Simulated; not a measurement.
Results of a calculation; reference values are marked as such.
All-electron atom: I V in [Kr] 4d10 5s1 5p2 (not the ground configuration).

Code: a radial shooting solver on a logarithmic mesh with Libxc functionals. Model: scalar-relativistic Kohn-Sham, PBE, spin-polarised, spherical densities, point nucleus; open shells are filled with parallel spins first (spin-orbit coupling, left out, can overturn this in heavy ions).

Energy parts (eV):
total: -193536.867
kinetic: 203158.341
electron-nucleus: -466032.970
Hartree: 74226.904
exchange-correlation: -4889.143

Orbitals (lengths in bohr, moments of r in powers of bohr; r(90%) holds 90 % of the orbital's charge):
[
 {"orbital": "1s up", "occ.": "1", "eigenvalue (eV)": "-33032.59", "r(90%)": "0.0490"},
 {"orbital": "1s down", "occ.": "1", "eigenvalue (eV)": "-33032.43", "r(90%)": "0.0490"},
 {"orbital": "2s up", "occ.": "1", "eigenvalue (eV)": "-5143.304", "r(90%)": "0.181"},
 {"orbital": "2s down", "occ.": "1", "eigenvalue (eV)": "-5143.224", "r(90%)": "0.181"},
 {"orbital": "2p up", "occ.": "3", "eigenvalue (eV)": "-4621.047", "r(90%)": "0.167"},
 {"orbital": "2p down", "occ.": "3", "eigenvalue (eV)": "-4620.927", "r(90%)": "0.167"},
 {"orbital": "3s up", "occ.": "1", "eigenvalue (eV)": "-1075.451", "r(90%)": "0.461"},
 {"orbital": "3s down", "occ.": "1", "eigenvalue (eV)": "-1075.304", "r(90%)": "0.461"},
 {"orbital": "3p up", "occ.": "3", "eigenvalue (eV)": "-906.2220", "r(90%)": "0.468"},
 {"orbital": "3p down", "occ.": "3", "eigenvalue (eV)": "-906.0620", "r(90%)": "0.468"},
 {"orbital": "3d up", "occ.": "5", "eigenvalue (eV)": "-652.8386", "r(90%)": "0.453"},
 {"orbital": "3d down", "occ.": "5", "eigenvalue (eV)": "-652.6890", "r(90%)": "0.453"},
 {"orbital": "4s up", "occ.": "1", "eigenvalue (eV)": "-227.0563", "r(90%)": "1.07"},
 {"orbital": "4s down", "occ.": "1", "eigenvalue (eV)": "-226.6882", "r(90%)": "1.06"},
 {"orbital": "4p up", "occ.": "3", "eigenvalue (eV)": "-173.9722", "r(90%)": "1.16"},
 {"orbital": "4p down", "occ.": "3", "eigenvalue (eV)": "-173.5517", "r(90%)": "1.15"},
 {"orbital": "4d up", "occ.": "5", "eigenvalue (eV)": "-96.4896", "r(90%)": "1.39"},
 {"orbital": "4d down", "occ.": "5", "eigenvalue (eV)": "-95.7846", "r(90%)": "1.37"},
 {"orbital": "5s up", "occ.": "1", "eigenvalue (eV)": "-59.6057", "r(90%)": "2.53"},
 {"orbital": "5s down", "occ.": "0", "eigenvalue (eV)": "-56.3669", "r(90%)": "2.52"},
 {"orbital": "5p up", "occ.": "2", "eigenvalue (eV)": "-46.6566", "r(90%)": "2.87"},
 {"orbital": "5p down", "occ.": "0", "eigenvalue (eV)": "-43.2490", "r(90%)": "2.87"},
 {"orbital": "6s up", "occ.": "0", "eigenvalue (eV)": "-25.3759", "r(90%)": "4.96"},
 {"orbital": "4f up", "occ.": "0", "eigenvalue (eV)": "-25.0988", "r(90%)": "3.16"}
]

The highest occupied level is 5p up at -46.657 eV. The configuration is held as typed, so some empty levels lie below it. Summed over all electrons, <r^2> = 29.72 bohr^2, which gives a Langevin (diamagnetic) susceptibility term of -23.5 x 10^-6 cm^3/mol. The density falls to 0.001 e/bohr^3 at r = 3.46 bohr.

Cost: the run behind this needed 0.31 s of wall time on one thread (processor not recorded).
